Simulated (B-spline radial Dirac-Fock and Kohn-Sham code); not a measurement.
**The M5-N67N67 Auger spectrum of Fr**

System: neutral francium, configuration [Rn] 7s1.

Model: ΔSCF Dirac-Fock with Breit, self-energy and vacuum polarisation, finite nucleus, configuration average. Program: a radial finite-basis atomic code. The two-hole levels come from diagonalising the Coulomb interaction among the jj configurations; intensities are independent-particle Coulomb rates. Kinetic energies are from the vacuum level. No correlation. Open outer shells are spectators and are not coupled to the holes.

| kinetic energy (eV) | J | leading jj holes (weight) | leading LS term (weight) | intensity (%) |
| --- | --- | --- | --- | --- |
| 2425.4 | 0 | N6N6 (0.88) | ¹S0 (0.77) | 0.3 |
| 2436.3 | 2 | N6N6 (0.86) | ¹D2 (0.49) | 1.1 |
| 2440.1 | 1 | N6N7 (1.00) | ³P1 (1.00) | 0.3 |
| 2441.1 | 4 | N6N6 (0.98) | ³H4 (0.62) | 0.6 |
| 2441.4 | 6 | N6N7 (0.96) | ¹I6 (0.97) | 44.0 |
| 2443.1 | 2 | N6N7 (0.78) | ³P2 (0.56) | 1.2 |
| 2443.1 | 0 | N7N7 (0.88) | ³P0 (0.77) | 0.4 |
| 2447.4 | 3 | N6N7 (1.00) | ³F3 (1.00) | 2.7 |
| 2447.8 | 4 | N6N7 (0.98) | ³F4 (0.35) | 6.6 |
| 2449.3 | 5 | N6N7 (1.00) | ³H5 (1.00) | 9.2 |
| 2450.4 | 2 | N7N7 (0.90) | ¹D2 (0.49) | 3.7 |
| 2454.8 | 4 | N7N7 (1.00) | ³F4 (0.60) | 9.2 |
| 2456.2 | 6 | N7N7 (0.96) | ³H6 (0.97) | 20.6 |

The strongest line, by its leading LS label ¹I6, lies at 2441.4 eV. The mean weight of the leading component is 0.94 in jj and 0.74 in LS coupling, so jj labels describe these levels better.

Values without a named source are computed, but for edge energies of neutral atoms, which are taken from tables.
